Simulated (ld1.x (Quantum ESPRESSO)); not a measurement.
The numbers below are computed, except where a source is named.
Pseudopotentials across the periodic table

Generated with ld1.x 7.5 (TM, RRKJ, ultrasoft, PAW), atompaw 4.2 or ONCVPSP 4.0.1. The cutoff is in Ry: for ld1.x and atompaw files where the sum of valence levels is converged to 10 mRy in a Bessel basis, for ONCV files where the hardest occupied wave has 1 mHa per electron of residual kinetic energy. The error is the largest all-electron minus pseudo excitation energy over each file’s own test configurations (ionisations up to +4, promotions, holes and added fractions of an electron), all of which were solved. The labels leave out finer settings (local radius, basis sizes, second energies), which also bear on the numbers. Spin-polarised tests are not counted. The rows are a selection from randomly drawn settings: files with unsolved tests, undetermined cutoffs or missed reference levels are left out.

A true bound ghost makes a file unfit for plane-wave use even where its test errors are small: the radial tests pick states by their node count and pass the ghost by.

| element | potential | cutoff (Ry) | largest error (meV) | bound ghosts |
| --- | --- | --- | --- | --- |
| K | TM, LDA (PZ), scalar-relativistic, rc 5.64/5.08/5.08 (spd), local p, core correction yes, reference 3d0 4s0.5 4p0 | 6 | -7.8 | none |
| Rb | TM, PBE, scalar-relativistic, rc 4.20/3.68/4.05 (spd), local s, core correction yes, reference 5s1 5p0 | 6 | -4.1 | p |
| Ir | RRKJ, LDA (PZ), scalar-relativistic, rc 1.50/2.38/1.40 (spd), local s, core correction yes, reference 5s2 5p6 5d7 6s0 6p0 | 90 | +5501 | none |
| Np | TM, PBE, scalar-relativistic, rc 1.40/2.80/3.75/1.25 (spdf), local s, core correction yes, reference 5f4 6s2 6p6 6d0 7s0 7p0 | 140 | +250 | none |

Q: Fill in the row for Po: TM, PBEsol, fully relativistic, rc 1.40/2.45/1.10 (spd), local s, core correction no, reference 5d10 6s1 6p5.

A: cutoff 100 Ry, largest error +32 meV, bound ghosts: none.

Q: Fill in the row for W: RRKJ, PBE, scalar-relativistic, rc 1.50/2.15/1.50 (spd), local s, core correction yes, reference 5s2 5p6 5d4 6s0 6p0.

A: cutoff 70 Ry, largest error +2075 meV, bound ghosts: none.

Q: Fill in the row for O: RRKJ, LDA (PZ), scalar-relativistic, rc 0.75/1.50/1.60 (spd), local d, core correction yes, reference 2s2 2p4.

A: cutoff 120 Ry, largest error +962 meV, bound ghosts: none.

Cost: 7 timed runs behind this took 0.75 to 4.8 s of wall time each (median 2 s), on one thread (processor not recorded).
